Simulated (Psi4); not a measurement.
The Psi4 input:
```
memory 2 GB

molecule mol {
-1 1
  C    -0.025333   -0.757839    0.943421
  C    -0.008029    0.604862    0.840226
  C     0.002307   -0.804745   -0.645540
  C     0.019914    0.737262   -0.650922
  H    -0.011585    1.428951    1.568604
  H    -0.883807   -1.244133   -1.133044
  H     0.894940   -1.264333   -1.101506
  H     0.923550    1.191030   -1.112801
  H    -0.856249    1.211242   -1.144358
}

set basis cc-pvdz
set reference rhf
set freeze_core true

energy('ccsd(t)')
print_variables()
```

Q: Predict the number of basis functions from CCSD(T)/cc-pVDZ (Psi4).

A: 81

Q: Give the total energy at the level CCSD(T)/cc-pVDZ.

A: -154.8435 Eh

Q: What is the computed coupled-cluster correlation energy (without the perturbative part) (CCSD(T)/cc-pVDZ)?

A: -0.5871 Eh

Q: What is the computed MP2 correlation energy (CCSD(T)/cc-pVDZ)?

A: -0.5464 Eh

Q: Predict the nuclear repulsion energy from CCSD(T)/cc-pVDZ.

A: 104.7868 Eh

A gas-phase anion may not be bound at this level; its values then depend on the basis.
